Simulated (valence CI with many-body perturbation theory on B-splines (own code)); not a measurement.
# Questions on Lv³³⁺

Level of theory: relativistic CI+MBPT: five valence electrons over a frozen Dirac-Fock core [Xe] 4f14 5d10, a basis of 7 s, 7 p, 7 d, 7 f, 4 g, 2 h functions for each j, with the one-electron correlation potential Σ1 (screened to all orders), the two-electron term Σ2, the three-electron term Σ3, Breit, model QED; selected single and double excitations, second order for the rest (own B-spline code, finite nucleus).

The last digits are not significant, and no measured levels were compared; by estimate large intervals hold to a few tenths of a per cent, small ones and those within an open d or f shell to about a per cent. Among the levels kept, up to 1000 cm⁻¹ of a level comes from second order outside the variational space, and about a tenth of that is noise between levels of different J, which matters for small intervals. The start configuration was taken from a lighter ion of the sequence.

Levels are named by their leading jj configuration (3d3/2^4 stands for four electrons in 3d with j = 3/2), which in mixed levels can hold well under half, so a name can repeat and another be missing.

Rates and lifetimes use the calculated energies. Strong lines usually hold to 10 to 20 %, long lifetimes can be off by a factor of two.

What is the ground level?

(5f5/2^5) J=5/2, composition 35 % 5f5 4G° + 21 % 5f5 2F° + 17 % 5f5 6H°, g = 0.750.

Where does the other parity begin?

At (5f5/2^4 6s) J=7/2, 91663 cm⁻¹.

Name the longest-lived excited levels whose lifetime is computed, and their main decay.

(5f5/2^3 5f7/2^2) J=21/2 at 188940 cm⁻¹ lives 43.3 s, mostly by M1 to (5f5/2^3 5f7/2^2) J=19/2; (5f5/2^4 5f7/2) J=11/2 at 99552 cm⁻¹ lives 240 ms, mostly by M1 to (5f5/2^4 5f7/2) J=9/2. The lifetime of (5f5/2^4 5f7/2) J=15/2 is too uncertain to give, and may be longer.

What is the ionisation energy?

990.52 eV.

How well does LS coupling describe the low levels?

Among the lowest 20 levels the leading LS term, summed over configurations, holds 29 % on average. For single configurations the figures are 29 % in LS and 92 % in jj coupling. Terms mix most in the J = 9/2 level at 117360 cm⁻¹, where the leading one holds 17 %.

Cost: the calculation behind this took 40 min of wall time on one thread of Arm Neoverse N1. The host was shared with other jobs, which can slow a run.
